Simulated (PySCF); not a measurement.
A calculated (B2PLYP, PySCF 2.14, ANO-RCC-VTZP, the spin-free X2C one-electron Hamiltonian (Gaussian nucleus)) atom or ion has these occupied shells.

| shell | electrons | orbital energy (eV) | rms radius, mean of both spins (bohr) |
| --- | --- | --- | --- |
| 1s α | 1 | -118942.9 | 0.0150 |
| 1s β | 1 | -118942.9 | 0.0150 |
| 2s α | 1 | -22420.5 | 0.0609 |
| 2s β | 1 | -22420.5 | 0.0609 |
| 2p α | 3 | -18725.1 | 0.0575 |
| 2p β | 3 | -18725.0 | 0.0575 |
| 3s α | 1 | -5725.5 | 0.155 |
| 3s β | 1 | -5724.9 | 0.155 |
| 3p α | 3 | -4690.3 | 0.160 |
| 3p β | 3 | -4689.7 | 0.160 |
| 3d α | 5 | -3734.5 | 0.148 |
| 3d β | 5 | -3733.8 | 0.148 |
| 4s α | 1 | -1490.3 | 0.334 |
| 4s β | 1 | -1489.8 | 0.334 |
| 4p α | 3 | -1147.3 | 0.360 |
| 4p β | 3 | -1147.0 | 0.360 |
| 4d α | 5 | -784.58 | 0.377 |
| 4d β | 5 | -784.16 | 0.377 |
| 4f α | 7 | -410.73 | 0.375 |
| 4f β | 7 | -409.83 | 0.375 |
| 5s α | 1 | -338.47 | 0.694 |
| 5s β | 1 | -336.21 | 0.694 |
| 5p α | 3 | -230.27 | 0.779 |
| 5p β | 3 | -227.14 | 0.779 |
| 5d α | 5 | -110.14 | 0.924 |
| 5d β | 5 | -105.36 | 0.924 |
| 6s α | 1 | -53.446 | 1.56 |
| 6s β | 1 | -50.103 | 1.56 |
| 6p α | 3 | -26.038 | 1.93 |
| 6p β | 3 | -23.430 | 1.93 |
| 5f α | 5 | -5.093 | 1.62 |
| 7s α | 1 | -4.604 | 4.64 |
| 7s β | 1 | -4.346 | 4.64 |

Q: Name the element and its charge.

A: Np (neptunium, neutral), in [Rn] 5f5 7s2, one real determinant (an excited configuration).
